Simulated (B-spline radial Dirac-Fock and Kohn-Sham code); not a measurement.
These are calculated numbers from a radial finite-basis atomic code; the model is Dirac-Fock energy differences between relaxed states, corrected for Breit and QED terms. Correlation energy is missing from these numbers.

Q: An atom or ion in its tabulated ground configuration has these computed binding energies (the last is its least bound level). Which is it?

```
level  binding energy (eV)
    K              13508.8
   L1               1823.1
   L3               1585.5
   M4                103.6
   M5                102.6
   N1                47.66
 N2,3                33.10
```

A: Br²⁺: Z = 35 with 33 electrons, [Ar] 3d10 4s2 4p3. The hydrogen-like estimate √(E/Ry) = 31.5 for the K level lies 3.5 below Z; the outermost level, at 33.10 eV, fixes the charge.

Q: Identify the element and charge state from the binding energies below (tabulated ground configuration; the least bound level is included).

| level | binding energy (eV) |
| --- | --- |
| 1s | 4994.5 |
| 2s | 592.0 |
| 2p3/2 | 484.7 |
| 3s | 92.33 |
| 3p1/2 | 63.05 |
| 3p3/2 | 62.40 |
| 3d | 25.52 |

A: Ti²⁺: Z = 22 with 20 electrons, [Ar] 3d2. The hydrogen-like estimate √(E/Ry) = 19.2 for the K level lies 2.8 below Z; the outermost level, at 25.52 eV, fixes the charge.

Q: An atom or ion in its tabulated ground configuration has these computed binding energies (the last is its least bound level). Which is it?

```
level  binding energy (eV)
   M1               9238.1
   M2               8786.5
   M3               7168.5
   N1               3435.7
   N5               2353.6
   N7               1901.7
 O2,3               1448.1
```

A: Lr³⁸⁺: Z = 103 with 65 electrons, [Kr] 4d10 4f14 5s2 5p3.

Q: An atom or ion in its tabulated ground configuration has these computed binding energies (the last is its least bound level). Which is it?

```
level  binding energy (eV)
   2s              10843.9
2p3/2               9369.3
   3s               3040.3
3p3/2               2610.8
3d5/2               2195.4
   4s               1139.7
4d5/2                824.9
```

A: Tm²³⁺: Z = 69 with 46 electrons, [Kr] 4d10.

Q: Identify the element and charge state from the binding energies below (tabulated ground configuration; the least bound level is included).

| level | binding energy (eV) |
| --- | --- |
| K | 116643.1 |
| L1 | 27144.3 |
| L3 | 22962.1 |
| M1 | 10878.8 |
| M2,3 | 10009.7 |

A: Th⁷⁵⁺: Z = 90 with 15 electrons, [Ne] 3s2 3p3. The hydrogen-like estimate √(E/Ry) = 92.6 for the K level lies 2.6 above Z (screening lowers it, relativity raises it); the outermost level, at 10009.7 eV, fixes the charge.
